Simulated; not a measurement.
Isolated molecules relaxed with PBE0-D4/def2-TZVP; ΔE leaves out vibrations. CBS: MP2 limit from def2 TZ/QZ plus the TZ coupled-cluster correction, frozen cores. This one scheme is used for every species. DFT in def2-TZVPP. One conformer a species, not always the lowest.

Consider the ligand exchange at the Si–O bond: `CO[SiH](N)S` + NH₃ → `N[SiH](N)S` + CH₃OH.

```tsv
level	ΔE (kJ/mol)
r2SCAN	44.2
LC-ωPBE	40.1
RPA@PBE/def2-TZVPP	46.8
MP2/def2-TZVPP	46.6
```

Problem. What does CCSD(T)/CBS give? (Estimate.)

Solution. Computed: +45.0 kJ/mol. The listed levels differ from it by -0.8, -4.9, 1.8, 1.6 kJ/mol.

Problem. What do rigid-rotor, harmonic-oscillator terms from PBE0-D4/def2-TZVP frequencies (298.15 K, 1 bar) make of the CCSD(T)/CBS value? (Best estimate.)

Solution. The program gave: ΔZPE = +2.5 kJ/mol, ΔH = +44.8 kJ/mol, ΔS = 5 J/(mol·K), ΔG = +43.4 kJ/mol.

Largest T1 diagnostic among the species: 0.011.

The D4 term adds +3.6 kJ/mol with B3LYP and +2.2 kJ/mol with PBE0; it sums over pairs of atoms, weighted by their polarisabilities, and B3LYP, whose exchange is more repulsive, gets the larger term. Leaving LDA and LC-ωPBE aside and taking each functional with its dispersion term where it has one, the values, not all of them listed here, spread over 6.9 kJ/mol, from HSE06-D4 to B97M-V.

CCSD(T)/CBS has its own doubt, a few kJ/mol and more with outer-core shells, so smaller differences from it don't rank the levels.

B3LYP here is the variant with VWN-RPA as its local correlation; programs differ in this.

Wall times of runs on species here (4 to 12 atoms): LC-wPBE/def2-TZVPP single point (3 runs), 0.75 to 3.7 s each; B97M-V/def2-TZVPP single point (4 runs), 1.2 to 15 s each; PBE0-D4/def2-TZVP relaxation (4 runs), 2.4 to 55 s each; PBE0-D4/def2-TZVP vibrational analysis (4 runs), 7.5 s to 3.1 min each. They ran on 2 to 4 threads of various AMD EPYC and Arm Neoverse processors (where recorded). Some hosts were shared, and the program was a development build.
